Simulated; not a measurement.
# Worked example: C3H5Br + GaH2(NH2) → C3H7N + GaH2Br

Gas-phase species: C3H5Br (allyl bromide) `C=CCBr`, singlet; GaH2(NH2), singlet; C3H7N `C=CCN`, singlet; GaH2Br `[GaH2][Br]`, singlet. The partners trade Br for NH2: C–Br and Ga–NH2 bonds give way to C–NH2 and Ga–Br.

Shapes, held fixed at every level: PBE0-D4/def2-TZVP. Flexible molecules stand in one conformer, not always the lowest. Programs: an electronic-structure code. The zero-point and thermal change to 298 K, harmonic and unscaled (PBE0-D4/def2-TZVP), is +4.7 kJ/mol.

At CCSD(T)/def2-TZVPP; 1 Eh = 2625.50 kJ/mol:

```
  species   energy (Eh)
   C3H5Br  -2689.792905
GaH2(NH2)  -1980.546097
    C3H7N   -172.948394
   GaH2Br  -4497.410693
```

Q: Work out ΔH(298 K) of the reaction at this level.

A: 
1. Products less reactants: (-172.948394) + (-4497.410693) − [(-2689.792905) + (-1980.546097)] = -0.020085 Eh = -52.7 kJ/mol.
2. With the thermal change: -52.7 + (+4.7) = -48.0 kJ/mol.

Other levels give -67.8 (CCSD/def2-SVP) to -45.2 kJ/mol (SPW92/def2-TZVPP). No measured value is set beside it here. Relativity is left out for Br, Ga. Outer-core shells of Br, Ga are correlated, in sets that cover them unevenly.

Run times: 24 timed runs behind this (inputs of 4 to 11 atoms) took 0.25 to 86 s of wall time each (median 2.7 s), on 2 to 4 threads of AMD EPYC 9R45 or Intel Xeon Platinum 8488C (where recorded). Some hosts were shared, so the times are rough. The program was a development build.
